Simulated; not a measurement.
Sg7+, 99 electrons, occupied as [Rn] 5f13 (the NIST ground configuration). Method: Dirac Kohn-Sham, BLYP, spin-unpolarised, spherical densities, point nucleus; open shells fill j = l - 1/2 first; computed with a radial shooting solver on a logarithmic mesh with Libxc functionals.

Normalised radial functions P(r) = r R(r) (large component), r in bohr:

```
   r/bohr * 5f7/2 (the largest magnitude, 1.18, reaches the edge; | marks zero)
 0.000973                             *
 0.001499                             *
 0.002309                             *
 0.003556                             *
 0.005521                             *
 0.008505                             *
   0.0131                             *
  0.02018                             *
  0.03108                             *
  0.04788                             |*
  0.07375                             |   *
   0.1136                             |         *
    0.175                             |              *
   0.2695                             |        *
   0.4151                  *          |
   0.6446  *                          |
   0.9929       *                     |
    1.529                    *        |
    2.356                           * |
    3.629                             *
```

5f7/2: eigenvalue -117.85 eV, 1 radial node at r = 0.335 bohr, <r> = 0.845 bohr, 90 % of the charge inside 1.29 bohr.

The run behind this took 0.21 s of wall time on one thread (processor not recorded).
